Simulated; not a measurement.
Values are calculated unless marked as measured or tabulated.
Coulomb parameter of the 5f shell of the fermium ion Fm2+ in the model configuration [Rn] 5f10 6d2, as a second difference U = [E(n + 0.5) + E(n - 0.5) - 2 E(n)] / (0.5)^2 with all orbitals relaxed. "Bare": the charge of the atom changes with n. "Screened": the 6d shell takes up the change at fixed total charge, which measures U(5f,5f) + U(6d,6d) - 2 U(5f,6d). Code: a radial shooting solver on a logarithmic mesh with Libxc functionals. Model: scalar-relativistic Kohn-Sham, BLYP, spin-unpolarised, spherical densities, finite nucleus; Fermi nuclear charge, rms radius 5.89 fm (estimated from 0.836 A^(1/3) + 0.57 fm).

case               configuration  E - E(n) (eV)
start              [Rn] 5f10 6d2          0.000
bare +0.5        [Rn] 5f10.5 6d2        -12.626
bare -0.5         [Rn] 5f9.5 6d2         16.323
screened +0.5  [Rn] 5f10.5 6d1.5         -6.006
screened -0.5   [Rn] 5f9.5 6d2.5          6.857

U(bare) = 14.787 eV, U(screened by 6d) = 3.403 eV, against the Slater integral F0(5f,5f) = 23.851 eV with frozen orbitals.

Run times: 5 timed runs behind this needed 0.14 s of wall time each, on one thread (processor not recorded).
